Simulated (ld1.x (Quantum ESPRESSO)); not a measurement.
Results of a calculation; reference values are marked as such.
# Hardness and transferability of assorted potentials

Generated with ld1.x 7.5 (TM, RRKJ, ultrasoft, PAW), atompaw 4.2 or ONCVPSP 4.0.1. The cutoff is in Ry: for ld1.x and atompaw files where the sum of valence levels is converged to 10 mRy in a Bessel basis, for ONCV files where the hardest occupied wave has 1 mHa per electron of residual kinetic energy. The error is the largest all-electron minus pseudo excitation energy over each file’s own four to seven test configurations (ionisations up to +4, promotions, holes and added fractions of an electron), all of which were solved. The labels leave out finer settings (local radius, basis sizes, second energies), which also bear on the numbers. Spin-polarised tests are not counted. The rows are a selection from randomly drawn settings: files with unsolved tests, undetermined cutoffs or missed reference levels are left out.

A true bound ghost makes a file unfit for plane-wave use even where its test errors are small: the radial tests pick states by their node count and pass the ghost by.

```tsv
element	potential	cutoff (Ry)	largest error (meV)	bound ghosts
B	TM semilocal, LDA (PZ), scalar-relativistic, rc 1.40/3.74 (sp), local s, core correction yes, reference 2s1.75 2p1.25	18	+634	none
C	TM, BLYP, scalar-relativistic, rc 0.80/1.55 (sp), local smoothed, core correction yes, reference 2s2 2p2	100	+276	none
Cl	ultrasoft, PBE, scalar-relativistic, rc 1.15/1.66/1.30 (spd), local smoothed, core correction yes, reference 3s2 3p5	30	+37	none
Ga	TM, PBE, scalar-relativistic, rc 1.30/2.80 (sp), local p, core correction no, reference 4s1 4p2	40	+64	s
```

(1) Fill in the row for Ag: TM, PBEsol, scalar-relativistic, rc 2.35/1.50/1.65 (spd), local d, core correction yes, reference 4p6 4d10 5s1 5p0.

(2) Fill in the row for P: RRKJ, BLYP, non-relativistic, rc 1.30/1.75/1.75 (spd), local d, core correction yes, reference 3s2 3p2.5.

(3) Fill in the row for Cm: TM semilocal, PBE, scalar-relativistic, rc 3.35/3.20/3.75 (spd), local p, core correction yes, reference 6d1 7s2 7p0.

Answers

(1) cutoff 70 Ry, largest error -32 meV, bound ghosts: s.

(2) cutoff 25 Ry, largest error +249 meV, bound ghosts: none.

(3) cutoff 10 Ry, largest error -115 meV, bound ghosts: none.

Run times: 7 timed runs behind this took 0.89 to 3.6 s of wall time each (median 1.5 s), on one thread (processor not recorded).
